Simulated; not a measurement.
Start from `FC[NH][SnH3]` and change one atom or group to get `O=CNCF`.

PBE0-D4/def2-TZVP geometries, multiplicity 1. Each molecule was computed in one conformer, which needn't be the lowest.

Elements past krypton have def2 core potentials.

```tsv
property	`FC[NH][SnH3]`
HOMO energy (ωB97M-V/def2-TZVPP) / eV	-9.81
size of the dipole moment (B3LYP/def2-TZVPP) / D	1.50
HOMO–LUMO gap (B3LYP/def2-TZVPP) / eV	6.81
HOMO–LUMO gap (PBE0/def2-TZVPP) / eV	7.30
HOMO energy (PBE/def2-TZVPP) / eV	-6.09
HOMO energy (B3LYP/def2-TZVPP) / eV	-7.26
```

Question: Give the same properties after the change, and the shifts. (An estimate is asked.)

Answer: The calculation gave: 
```
                                        property  `O=CNCF`  shift
           HOMO energy (ωB97M-V/def2-TZVPP) / eV    -10.40  -0.59
size of the dipole moment (B3LYP/def2-TZVPP) / D      3.80   2.30
           HOMO–LUMO gap (B3LYP/def2-TZVPP) / eV      7.41   0.60
            HOMO–LUMO gap (PBE0/def2-TZVPP) / eV      7.96   0.66
               HOMO energy (PBE/def2-TZVPP) / eV     -6.30  -0.21
             HOMO energy (B3LYP/def2-TZVPP) / eV     -7.72  -0.46
```

With PBE0 the HOMO falls by 0.47 eV and the LUMO rises by 0.18 eV, so the gap widens by about 0.65 eV. PBE moves the HOMO by -0.21 eV and ωB97M-V by -0.59 eV. Dipoles are sizes alone; their direction can turn.

B3LYP here is the variant with VWN-RPA as its local correlation; programs differ in this.

Positive LUMOs are unbound, so they and the gaps depend on the basis.

Wall-clock times of runs on species here (9 to 10 atoms): PBE0-D4/def2-TZVPP single point (2 runs), 2.4 to 2.7 s each on 2 to 4 threads; B97M-V/def2-TZVPP single point, 8 s on 2 threads; PBE0-D4/def2-TZVP relaxation (2 runs), 41 to 81 s each on 2 to 4 threads; PBE0-D4/def2-TZVP vibrational analysis, 2 min on 2 threads. They ran on AMD EPYC 7B13 or Arm Neoverse V1. The hosts were shared, so the times are rough. The program was a development build.
